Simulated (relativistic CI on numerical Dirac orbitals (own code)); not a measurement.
## Sensitivity of the levels of Mc⁷¹⁺ to α and to the nuclear radius

Computed by Dirac-Coulomb-Breit CI, separate exchange-only KLI orbitals for each configuration, derivatives by finite differences, unscaled Slater integrals, QED left out (own radial code, finite nucleus).

Configuration list (outside the closed core [Ar] 3d10): 4s2 4p6 4d8, 4s2 4p6 4d7 4f, 4s2 4p5 4d9, 4s2 4p4 4d10, 4s2 4p5 4d8 4f, 4s 4p6 4d9, 4s 4p6 4d8 4f, 4p6 4d10. Levels of other configurations are missing.

With x = (α/α₀)² − 1 an excitation energy changes as ω = ω₀ + qx; K = 2q/ω₀ is the relative enhancement. Terms are leading LS components, so labels can repeat. The field-shift factor is F = δν/δ⟨r²⟩ for the transition from the lowest level.

Lowest level 4s2 4p6 4d8 3F_4.

| Level | ω₀ (cm⁻¹) | q (cm⁻¹) | K | F (GHz/fm²) |
| --- | --- | --- | --- | --- |
| 4s2 4p6 4d8 1D_2 | 53187 | 2932 | 0.11 | -3.03 |
| 4s2 4p6 4d8 1S_0 | 184014 | 10040 | 0.109 | 8.93 |
| 4s2 4p6 4d8 3F_3 | 1387361 | 1.479e+06 | 2.13 | 524 |
| 4s2 4p6 4d8 3P_2 | 1445982 | 1.481e+06 | 2.05 | 525 |
| 4s2 4p6 4d8 3P_1 | 1473688 | 1.484e+06 | 2.01 | 532 |
| 4s2 4p6 4d8 1G_4 | 1474372 | 1.475e+06 | 2 | 531 |
| 4s2 4p6 4d8 3F_2 | 2820634 | 2.961e+06 | 2.1 | 1050 |
| 4s2 4p6 4d8 3P_0 | 2966940 | 2.964e+06 | 2 | 1070 |
| 4s2 4p6 4d7 4f 3G°_4 | 3139242 | 20880 | 0.0133 | 727 |
| 4s2 4p6 4d7 4f 3H°_5 | 3167078 | 25520 | 0.0161 | 732 |
| 4s2 4p6 4d7 4f 3F°_3 | 3180161 | 29420 | 0.0185 | 733 |
| 4s2 4p6 4d7 4f 3P°_2 | 3181755 | 24260 | 0.0152 | 729 |
| 4s2 4p6 4d7 4f 3H°_6 | 3195084 | 14420 | 0.00903 | 730 |

At this charge energies of transitions that change n are usually good to better than 1 %, and those within a shell (Δn = 0) to a few per cent.
